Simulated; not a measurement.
Fractional charge and spin in the 6p shell of berkelium: the spin-up occupation runs from 2 to 3 and the spin-down occupation from 2 to 3; the fullest corner is Bk+, [Hg] 5f(up 4.5, down 4.5) 7s(up 0.5, down 0.5) 6p(up 3, down 3). Calculated with a radial shooting solver on a logarithmic mesh with Libxc functionals: scalar-relativistic Kohn-Sham, r2SCAN, spin-polarised, spherical densities, finite nucleus; meta-GGA in the generalised Kohn-Sham scheme; Fermi nuclear charge, rms radius of each element as measured or else 0.836 A^(1/3) + 0.57 fm. Energy (eV) above the fullest corner. The planes named below are the two flat planes that join the four corners, with an edge along up + down = one added electron.

down \ up,2,2.5,3
2,84.538,58.981,36.240
2.5,58.981,36.540,16.818
3,36.240,16.818,0.000

Corners above the fullest one (they belong to Bk2+ and the next ion): (up 3, down 2) 36.240 eV, (up 2, down 3) 36.240 eV, (up 2, down 2) 84.538 eV. With half an added electron in each spin the energy lies 0.299 eV from the planes, and with half an added electron in spin up alone -1.408 eV. The planes are only a guide here: the flat-plane condition holds for ground states with one frontier orbital, while this shell lies below other occupied shells, so the corners above the fullest one are inner-hole states and not the ground states of those ions.

Cost: 6 timed runs behind this took 0.33 to 0.36 s of wall time each (median 0.34 s), on one thread (processor not recorded).
